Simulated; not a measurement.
[SnMe3]- (C3H9Sn⁻) was relaxed with PBE0-D4 (def2-SVPD) in these states: charge -1 singlet, neutral doublet. The geometries follow in no particular order.

In the def2 sets Sn takes a core potential; there is no spin–orbit coupling.

A:

Cartesian coordinates in Å:
```
Sn -0.720 1.072 -0.083
C 1.499 1.103 0.303
H 2.034 1.705 -0.451
H 1.903 0.075 0.273
H 1.721 1.529 1.296
C -0.521 -0.417 -1.762
H 0.128 -1.254 -1.450
H -0.075 0.049 -2.657
H -1.502 -0.831 -2.049
C -1.073 -0.544 1.447
H -2.057 -1.020 1.300
H -1.040 -0.144 2.474
H -0.297 -1.326 1.358
```

B:

```xyz
13

Sn    0.587    0.419   -0.408
C    -0.509   -0.899   -1.743
H    -0.982   -0.331   -2.554
H    -1.294   -1.410   -1.166
H     0.157   -1.655   -2.178
C    -0.847    1.767    0.512
H    -1.596    1.169    1.052
H    -1.359    2.371   -0.248
H    -0.351    2.438    1.226
C     1.445   -0.805    1.169
H     1.947   -0.180    1.919
H     2.168   -1.522    0.760
H     0.634   -1.364    1.661
```

Q: Judge from the bond lengths which geometry belongs to which state (an estimate).

A: A is the charge -1 singlet (Sn1–C10 2.253 Å, Sn1–C6 2.253 Å, Sn1–C2 2.253 Å); B is the neutral doublet (Sn1–C10 2.172 Å, Sn1–C6 2.172 Å, Sn1–C2 2.172 Å).

Of two timed runs behind this (PBE0-D4/def2-SVPD relaxation; inputs of 13 atoms), the shorter took 13 s of wall time and the longer 25 s, on 4 threads of Arm Neoverse V1. Launch command: `dft run in.yaml --threads 4 --pin off --events-out ev --progress --plain --max-ram 3916MiB`. The hosts were shared, and the program was a development build.
